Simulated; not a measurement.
`[BH2][In]([CH3])[SiH3]` + CH₄ → `[CH3][In]([CH3])[SiH3]` + BH₃  (formal exchange of groups at the In–B bond)

Program: an electronic-structure code. Geometries: PBE0-D4/def2-TZVP. ΔE: electronic, gas phase. CCSD(T)/CBS is the MP2 limit (def2-TZVPP, def2-QZVPP) plus CCSD(T) − MP2 in def2-TZVPP, frozen cores. This one scheme is used for every species. Functionals use def2-TZVPP. B3LYP here is the variant with VWN-RPA as its local correlation; programs differ in this. HSE06 is defined as in plane-wave codes. def2 core potentials past Kr. For In outer-core shells are correlated without core-valence functions, which leaves a few kJ/mol of doubt a bond.

`[BH2][In]([CH3])[SiH3]`:

Cartesian coordinates in Å:
```
B -0.604 0.529 2.450
In -0.257 0.036 0.300
C -1.738 -0.701 -1.094
Si 2.098 0.294 -0.760
H -0.446 -0.280 3.319
H -0.919 1.630 2.804
H -1.861 0.027 -1.899
H -1.383 -1.632 -1.541
H -2.704 -0.875 -0.622
H 2.036 0.572 -2.224
H 2.865 -0.976 -0.592
H 2.915 1.376 -0.140
```

CH₄:

Z-matrix (Å, degrees):
```
C
H 1 1.090
H 1 1.090 2 109.5
H 1 1.090 2 109.5 3 -120.0
H 1 1.090 2 109.5 3 120.0
```

`[CH3][In]([CH3])[SiH3]`:

Cartesian coordinates in Å:
```
C -2.220 -0.258 0.051
In -0.085 0.056 -0.090
C 0.603 1.637 -1.396
Si 1.578 -1.363 1.291
H -2.468 -1.148 0.629
H -2.682 0.610 0.530
H -2.650 -0.349 -0.949
H 1.686 1.631 -1.514
H 0.302 2.603 -0.984
H 0.136 1.538 -2.379
H 1.067 -2.733 1.580
H 1.832 -0.709 2.609
H 2.901 -1.514 0.622
```

BH₃:

Cartesian coordinates in Å:
```
B 0.000 0.000 0.000
H -0.343 0.494 1.031
H 0.277 -1.160 -0.043
H 0.066 0.666 -0.988
```

Is it downhill or uphill in electronic energy at CCSD(T)/CBS, and by how much? (An estimate is asked.)

The program gave: Uphill: ΔE = +19.4 kJ/mol.

What do these levels give: B3LYP-D4, HSE06-D4, PBE-QIDH, PBE, HSE06, CCSD(T)/def2-TZVPP? (Estimate.)

Computed: B3LYP-D4 22.6, HSE06-D4 27.4, PBE-QIDH 21.3, PBE 32.1, HSE06 28.0, CCSD(T)/def2-TZVPP 19.0 kJ/mol.

Largest T1 diagnostic among the species: 0.013.

Leaving LDA and LC-ωPBE aside and taking each functional with its dispersion term where it has one, the values, not all of them listed here, spread over 12.1 kJ/mol, from BHLYP-D4 to PBE-D4. LDA lies +4.3 kJ/mol from PBE without D4. At CCSD(T), def2-SVP lies +4.5 kJ/mol from the extrapolated value and def2-TZVPP −0.5 kJ/mol.

Wall-clock times of runs on species here (4 to 13 atoms): HSE06-D4/def2-TZVPP single point, 0.45 s on 2 threads; PBE-D4/def2-TZVPP single point (4 runs), 0.3 to 2.2 s each on 2 to 4 threads; B3LYP-D4/def2-TZVPP single point (4 runs), 0.4 to 4.3 s each on 2 to 4 threads; CCSD(T)/def2-QZVPP single point (2 runs), 4.6 to 4.8 s each on 2 threads; MP2/def2-QZVPP single point (2 runs), 12 to 18 s each on 4 threads; PBE0-D4/def2-TZVP vibrational analysis (4 runs), 1.7 s to 2.2 min each on 2 to 4 threads. They ran on AMD EPYC 9R45 or Intel Xeon Platinum 8488C (where recorded). Some hosts were shared, so the times are rough. The program was a development build.
